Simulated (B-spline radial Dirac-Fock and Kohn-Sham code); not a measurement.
## Scattering functions of Mo

System: atomic molybdenum, configuration 1s2 2s2 2p6 3s2 3p6 3d10 4s2 4p6 4d4 5s1 5p1 (an excited configuration).

Model: Dirac-Fock densities. Program: a B-spline atomic structure program. f₀ is the Fourier transform of the spherical electron density, S the Waller-Hartree incoherent function, and s = sin θ/λ.

```
s (Å⁻¹)      f₀       S
      0  42.000   0.000
   0.06  40.322   2.108
   0.07  39.832   2.610
   0.09  38.796   3.577
   0.11  37.732   4.486
   0.13  36.669   5.347
   0.15  35.618   6.171
   0.18  34.071   7.353
   0.22  32.077   8.845
   0.27  29.730  10.585
   0.32  27.594  12.205
   0.39  25.005  14.314
   0.47  22.596  16.501
   0.56  20.430  18.623
   0.68  18.079  20.920
   0.82  15.701  23.090
   0.99  13.106  25.340
   1.19  10.540  27.624
   1.43   8.313  29.909
   1.73   6.656  32.153
   2.08   5.626  34.098
    2.5   4.828  35.797
   3.02   3.956  37.309
```

f₀ starts at the number of electrons, 42, and has fallen to half at s ≈ 0.54 Å⁻¹. The sum of ⟨r²⟩ over the electrons is 75.09 bohr². It fixes the forward electron scattering factor, f_e(0) = (a₀/3)Σ⟨r²⟩ = 13.246 Å.

Values without a named source are computed, but for edge energies of neutral atoms, which are taken from tables.
